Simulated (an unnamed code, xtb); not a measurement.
# Relative energy of two structures of C2H4CuNO

Structure I is a triplet given by its coordinates and structure II is a triplet given by its coordinates. Both are isolated molecules in the gas phase, relaxed with PBE0-D4/def2-SVP.

I (Å):

```xyz
9

C     0.4390   -1.8133    0.7316
C     0.2147   -0.4454    1.2730
Cu   -0.2854    1.6955   -0.6837
N    -0.0134    0.6364    0.7327
O    -0.5294    3.0003   -1.8356
H     1.4289   -2.1811    1.0432
H    -0.3081   -2.5082    1.1454
H     0.3771   -1.8263   -0.3738
H    -1.4414    3.2487   -2.0350
```

Close contacts (Å): C1–C2 1.49, C2–N4 1.23, Cu3–N4 1.79, Cu3–O5 1.76, C1–H6 1.10, C1–H7 1.10, C1–H8 1.11, Cu3–H9 2.36, O5–H9 0.97.

II (Å):

```yaml
atoms:
  - { symbol: C, position_ang: [0.4860, -1.9366, 0.8260] }
  - { symbol: C, position_ang: [0.4265, -0.5967, 0.2004] }
  - { symbol: Cu, position_ang: [-0.5678, 1.8031, -0.9293] }
  - { symbol: N, position_ang: [-0.5750, 3.3921, -1.8059] }
  - { symbol: O, position_ang: [-0.5357, 0.0303, -0.1311] }
  - { symbol: H, position_ang: [1.0275, -1.8561, 1.7810] }
  - { symbol: H, position_ang: [-0.5219, -2.3531, 0.9835] }
  - { symbol: H, position_ang: [1.0830, -2.5986, 0.1801] }
  - { symbol: H, position_ang: [-0.8225, 4.1156, -1.1047] }
```

Close contacts (Å): C1–C2 1.48, C2–O5 1.20, Cu3–N4 1.81, Cu3–O5 1.94, C1–H6 1.10, C1–H7 1.10, C1–H8 1.10, Cu3–H9 2.33, N4–H9 1.04.

Q: Estimate which is lower in electronic energy at CCSD(T)/def2-SVP + ΔMP2/def2-TZVPP, and by roughly how much.

A: Too close to call at this level: CCSD(T)/def2-SVP + ΔMP2/def2-TZVPP gives E(II) − E(I) = +3.45 kJ/mol.

The same difference at several levels:

```csv
level,geometry,E(II) − E(I) (kJ/mol),departure from the last row (kJ/mol),"job, with rough time for the two"
GFN2-xTB,GFN2-xTB,+137.81,+134.37,optimisation
HF/STO-3G,GFN2-xTB,+45.55,+42.10,"single point, 18 s"
r2SCAN-D4/def2-SVP,GFN2-xTB,+116.01,+112.56,"single point, 13 s"
PBE0-D4/def2-SVP,PBE0-D4/def2-SVP,+88.76,+85.31,"optimisation, 8.8 min"
HF/def2-SVP,PBE0-D4/def2-SVP,+161.18,+157.74,part of the CCSD(T) run
MP2/def2-SVP,PBE0-D4/def2-SVP,−17.93,−21.37,part of the CCSD(T) run
CCSD(T)/def2-SVP,PBE0-D4/def2-SVP,+62.13,+58.68,single point
CCSD(T)/def2-SVP + ΔMP2/def2-TZVPP,PBE0-D4/def2-SVP,+3.45,,"single point, 11 min"
```

The largest departure from CCSD(T)/def2-SVP + ΔMP2/def2-TZVPP is that of HF/def2-SVP, 157.74 kJ/mol. At CCSD(T)/def2-SVP + ΔMP2/def2-TZVPP a singlet with the links of I lies below this triplet. The last row adds to CCSD(T) the change of the MP2 difference between the two basis sets, here −58.68 kJ/mol, a large step that makes the value less sure. The triplet state of II needn't be its ground state.

With harmonic frequencies from PBE0-D4/def2-SVP (ideal gas, rigid rotor, one conformer each, 298.15 K, 1 atm): on the last row, ΔE + ΔZPE = −2.25 kJ/mol. A mode under 50 cm⁻¹ makes harmonic enthalpies and free energies unreliable, so none is given.

Open shells are spin-unrestricted, with notable spin contamination under HF/STO-3G. The correlated steps freeze 9 core orbitals; the last core shell of Cu is correlated, in a basis made for valence electrons. Codes used: unnamed code, xtb 6.7.1; the last row on 2 threads of Arm Neoverse V2 on a shared host.
